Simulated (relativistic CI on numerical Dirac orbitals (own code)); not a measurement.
Calculated at this level of theory: Dirac-Coulomb-Breit CI, separate exchange-only KLI orbitals for each configuration, model QED (radiative potential, 1s self-energy scaled to tabulated hydrogen-like ionisation energies up to Z = 110 and extrapolated), unscaled Slater integrals (own radial code, finite nucleus).

The strongest absorption lines from the ground level of an ion, among the configurations computed and to levels below about 406 eV (vacuum wavelength in Å, gf): 39.284 (1), 39.901 (11), 40.131 (1.1), 40.748 (5.5), 43.204 (1.4), 48.817 (1.1), 48.925 (1.4), 49.726 (1.4).

Which ion is it?
A. Mt³⁸⁺
B. Ts⁴⁴⁺
C. Ts⁴⁶⁺
D. Ts⁴⁸⁺

C. Ts⁴⁶⁺ has 71 electrons and the ground level 5s2 5p6 5d3 2D_3/2; the strongest line goes to 5s2 5p6 5d2 5f 2F°_5/2. The pattern of lines fixes the number of electrons, and along that sequence the line energies rise steadily with the charge (about as its square where n changes within one kind of shell, about linearly where n is kept but much faster in heavy ions where fine structure, which grows about as Z⁴, sets the gap, and irregularly where shells cross), which fixes Z. Configurations outside the model, such as inner-shell arrays, can give stronger lines. At this charge energies of transitions that change n are usually good to better than 1 %, and those within a shell (Δn = 0) to a few per cent.

LS names give the leading component of a level, which can be under half, so a name can repeat, a term be missing and a line seem to break the LS rules.

Time and hardware: the run behind this needed 3.3 s of wall time on one thread of Arm Neoverse V1. The host was shared, so the time is rough.
